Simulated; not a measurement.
Reactions of `C[CH](C)[Ga]([OH])[OH]`.

Calculated with an electronic-structure code (gas phase, PBE0-D4/def2-TZVP geometries, no zero-point term in ΔE). CCSD(T)/CBS is the MP2 limit (def2-TZVPP, def2-QZVPP) plus CCSD(T) − MP2 in def2-TZVPP, frozen cores. This one scheme is used for every species. def2 core potentials past Kr. For Ga, In, Se outer-core shells are correlated without core-valence functions, which leaves a few kJ/mol of doubt a bond. Scalar relativity is left out up to krypton. Each species was taken in one conformer, which may not be the lowest.

Problem. Order these by ΔE at CCSD(T)/CBS, lowest first. (An estimate is asked.)
A. `C[CH](C)[Ga]([OH])[OH]` + `Cl[SiH2][SeH]` → `C[Se][SiH2]Cl` + `C[CH2][Ga]([OH])[OH]`
B. `C[CH](C)[Ga]([OH])[OH]` → `[OH][GaH][OH]` + propene
C. `C[CH](C)[Ga]([OH])[OH]` + H₂ → `[OH][GaH][OH]` + propane
D. `C[CH](C)[Ga]([OH])[OH]` + `C[CH](C)[Ga]([OH])[SH]` → `CC(C)[O][Ga]([SH])[CH](C)C` + `[OH][GaH][OH]`
E. `C[CH](C)[Ga]([OH])[OH]` + `CSC` → `[CH3][Ga]([OH])[OH]` + `CSC(C)C`
F. `C[CH](C)[Ga]([OH])[OH]` + `C[O][In]([OH])[OH]` → `C[O][In]([OH])[O]C(C)C` + `[OH][GaH][OH]`
G. `C[CH](C)[Ga]([OH])[OH]` + `F[SiH]1[SiH2]S1` → `C[Si]1(F)[SiH2]S1` + `C[CH2][Ga]([OH])[OH]`
H. `C[CH](C)[Ga]([OH])[OH]` + H–F → `[OH][Ga]([OH])[F]` + propane

Solution. H (-84.2 kJ/mol), G (-57.2 kJ/mol), C (-33.9 kJ/mol), E (-25.1 kJ/mol), A (-5.6 kJ/mol), F (+47.9 kJ/mol), D (+57.5 kJ/mol), B (+120.9 kJ/mol).

Largest T1 diagnostic: 0.017, for `C[O][In]([OH])[OH]`.

Wall-clock times of runs on species here (2 to 15 atoms): CCSD(T)/def2-QZVPP single point (2 runs), 0.15 to 0.75 s each on 2 threads; PBE0-D4/def2-TZVP vibrational analysis (13 runs), 0.15 s to 4.4 min each on 2 to 4 threads. They ran on various Arm Neoverse and Intel Xeon processors (where recorded). Some hosts were shared, and the program was a development build.
